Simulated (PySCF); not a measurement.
Steps of a relaxation of Dy(CH3)3

Dy(CH3)3 (singlet in the valence; each metal's 4f electrons, 9 of them, lie in its core potential, out of spins and levels; a saddle point, relaxed within its symmetry). PySCF 2.14.0, RKS PBE, Dy lcecp-1-SVP with ECP55, C def2-SVP, H def2-SVP; non-relativistic Hamiltonian with scalar-relativistic core potentials where named; density fitting; no spin-orbit coupling. Origin of the start: template. Columns: position (Å) and force (eV/Å). Energies are counted from the last step; some of the 10 steps are shown. Forces carry noise of the integration grid, about 0.01 to 0.03 eV/Å.

Run from Python with OMP_NUM_THREADS=2. Where DIIS fails, smearing, a level shift and second-order steps follow.
It took 57 s on 2 threads of Arm Neoverse V1 (shared host), from the converged density of the start.

```xyz
13
step 0  E = 0.187 eV
Dy    0.0000    0.0000    0.0000     0.00    0.00    0.00
C     2.4391    0.0000    0.0000    -1.65   -0.11    0.00
H     2.8024    0.5138   -0.8900     0.46    0.37   -0.54
H     2.8024    0.5138    0.8900     0.46    0.37    0.54
H     2.8024   -1.0277    0.0000     0.45   -0.65    0.00
C    -1.2195    2.1123    0.0000     0.92   -1.37    0.00
H    -1.8462    2.1700   -0.8900    -0.56    0.21   -0.54
H    -1.8462    2.1700    0.8900    -0.56    0.21    0.54
H    -0.5112    2.9408    0.0000     0.34    0.71    0.00
C    -1.2195   -2.1123    0.0000     0.73    1.49    0.00
H    -0.9562   -2.6839   -0.8900     0.09   -0.59   -0.54
H    -0.9562   -2.6839    0.8900     0.09   -0.59    0.54
H    -2.2912   -1.9131    0.0000    -0.78   -0.06    0.00
```

```xyz
13
step 3  E = 0.001 eV
Dy    0.0000    0.0000    0.0000     0.00    0.00    0.00
C     2.3898   -0.0072    0.0000     0.04   -0.01    0.00
H     2.8279    0.5184   -0.8851    -0.01   -0.02    0.03
H     2.8279    0.5184    0.8851    -0.01   -0.02   -0.03
H     2.8335   -1.0326    0.0000     0.01    0.05    0.00
C    -1.1886    2.0732    0.0000    -0.01    0.04    0.00
H    -1.8629    2.1898   -0.8851     0.03    0.00    0.03
H    -1.8629    2.1898    0.8851     0.03    0.00   -0.03
H    -0.5225    2.9702    0.0000    -0.05   -0.02    0.00
C    -1.2011   -2.0660    0.0000    -0.04   -0.03    0.00
H    -0.9650   -2.7082   -0.8851    -0.01    0.02    0.03
H    -0.9650   -2.7082    0.8851    -0.01    0.02   -0.03
H    -2.3110   -1.9376    0.0000     0.04   -0.03    0.00
```

```xyz
13
step 6  E = 0.000 eV
Dy    0.0000    0.0000    0.0000     0.00    0.00    0.00
C     2.3940   -0.0121    0.0000    -0.01   -0.01    0.00
H     2.8299    0.5162   -0.8828     0.00    0.01   -0.01
H     2.8299    0.5162    0.8828     0.00    0.01    0.01
H     2.8510   -1.0297    0.0000     0.01   -0.01    0.00
C    -1.1865    2.0793    0.0000     0.01   -0.01    0.00
H    -1.8620    2.1927   -0.8828     0.00   -0.01   -0.01
H    -1.8620    2.1927    0.8828     0.00   -0.01    0.01
H    -0.5338    2.9839    0.0000     0.01    0.01    0.00
C    -1.2075   -2.0672    0.0000    -0.01    0.02    0.00
H    -0.9679   -2.7089   -0.8828     0.01    0.00   -0.01
H    -0.9679   -2.7089    0.8828     0.01    0.00    0.01
H    -2.3172   -1.9542    0.0000    -0.01    0.00    0.00
```

Question: Where does the relaxation end?

Answer: It converges at step 9 in C3h:
```xyz
13
step 9  E = 0
Dy    0.0000    0.0000    0.0000
C     2.3940   -0.0182    0.0000
H     2.8232    0.5162   -0.8835
H     2.8232    0.5162    0.8835
H     2.8620   -1.0311    0.0000
C    -1.1813    2.0823    0.0000
H    -1.8587    2.1869   -0.8835
H    -1.8587    2.1869    0.8835
H    -0.5381    2.9941    0.0000
C    -1.2127   -2.0642    0.0000
H    -0.9645   -2.7031   -0.8835
H    -0.9645   -2.7031    0.8835
H    -2.3240   -1.9630    0.0000
```

Question: How did the contacts change?

Answer: 
```json
{"contact": "Dy1–C2 (CH3)", "start (Å)": "2.439", "end (Å)": "2.394"}
{"contact": "Dy1–C6 (CH3)", "start (Å)": "2.439", "end (Å)": "2.394"}
{"contact": "Dy1–C10 (CH3)", "start (Å)": "2.439", "end (Å)": "2.394"}
```


An lcecp potential fixes the number of 4f electrons, so in runs with it no electron can move into or out of that shell.
